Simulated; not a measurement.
Reaction (redistribution): `O=CB[SiH2]F` + `[SiH3]OP` → `O=CBO[SiH3]` + `F[SiH2]P`

Calculated with an electronic-structure code (gas phase, PBE0-D4/def2-TZVP geometries, no zero-point term in ΔE). CCSD(T)/CBS adds triple-zeta CCSD(T) − MP2 to the extrapolated MP2 energy (def2 sets, frozen cores). One conformer a species, not always the lowest. Close contacts that the SMILES don't draw, and that count in the energies: B···O 1.95 Å in `O=CB[SiH2]F`.

```json
{"species": "`O=CB[SiH2]F`", "MP2/def2-TZVPP energy (Eh)": "-529.08979"}
{"species": "`[SiH3]OP`", "MP2/def2-TZVPP energy (Eh)": "-708.06359"}
{"species": "`O=CBO[SiH3]`", "MP2/def2-TZVPP energy (Eh)": "-505.12493"}
{"species": "`F[SiH2]P`", "MP2/def2-TZVPP energy (Eh)": "-732.10390"}
```

Task: Work out ΔE.

Result: ΔE = (-505.12493) + (-732.10390) − (-529.08979) − (-708.06359) = -0.07545 Eh = -47.3 kcal/mol. CCSD(T)/CBS gives -46.8 kcal/mol.

Largest T1 diagnostic among the species: 0.019.

In def2-TZVPP, CCSD(T) changes the Hartree–Fock value by +2.1 kcal/mol (the triples alone add +0.6 kcal/mol) and MP2 changes it by +1.7 kcal/mol. At CCSD(T), def2-SVP lies −5.9 kcal/mol from the extrapolated value and def2-TZVPP −0.1 kcal/mol.

Wall-clock times of runs on species here (7 to 10 atoms): PBE0-D4/def2-TZVPP single point (4 runs), 2 to 4.1 s each; PBE0-D4/def2-TZVP vibrational analysis (4 runs), 58 s to 3.3 min each. They ran on 2 to 4 threads of AMD EPYC 7B13 or Arm Neoverse V1 (where recorded). Some hosts were shared with other jobs. The program was a development build.
